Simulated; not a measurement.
Stretching the B1–H2 bond in CH7BO (SMILES B.CO) (multiplicity 1 held, fragments rigid). Energies count from the point at 1.208 Å.
Geometry at that point (charge 0, multiplicity 1):
```xyz
10

B     -1.286    -0.282    -0.600
H     -1.709    -0.752     0.430
H     -1.572     0.870    -0.785
H     -1.368    -1.002    -1.560
C      0.795     0.509     0.813
O      0.368    -0.216    -0.360
H      0.346     0.075     1.706
H      0.438     1.526     0.678
H      1.882     0.491     0.865
H      0.699    -1.123    -0.333
```

Signs of static correlation in cc-pVDZ, with CASSCF(2,2), from runs.

```tsv
R (Å)	T1 of restricted CCSD	⟨S²⟩ of UHF	largest double amplitude of restricted CCSD	weight of the CASSCF reference in MRCISD	CASSCF natural occupations
0.967	0.009	0.000	0.032	0.884	1.99 0.01
1.087	0.009	0.000	0.032	0.884	1.99 0.01
1.208	0.009	0.000	0.033	0.884	1.98 0.02
1.329	0.009	0.000	0.029	0.884	1.98 0.02
1.450	0.009	0.000	0.038	0.884	1.97 0.03
1.631	0.010	0.000	0.033	0.885	1.95 0.05
1.812	0.012	0.000	0.072	0.885	1.93 0.07
2.114	0.017	0.223	[?]	0.885	1.89 0.11
2.416	0.026	0.616	0.239	0.885	1.81 0.19
2.779	[?]	0.841	0.344	0.886	1.68 0.32
3.262	0.068	0.954	0.526	0.886	1.46 0.54
3.866	0.104	0.993	0.812	0.886	1.23 0.77
```

**Question.** What belongs in the gaps?

**Answer.** 
- 2.114, largest double amplitude of restricted CCSD: 0.162
- 2.779, T1 of restricted CCSD: 0.041

Doubts at one or more of the structures used: a restricted determinant that unrestricted orbitals would lower (R-CCSD(T)/cc-pVDZ); other coupled-cluster roots lie near (R-CCSD(T)/cc-pVDZ); T1 above 0.05 (R-CCSD(T)/cc-pVDZ, U-CCSD(T)/cc-pVDZ); a spin-contaminated determinant (U-CCSD(T)/cc-pVDZ).
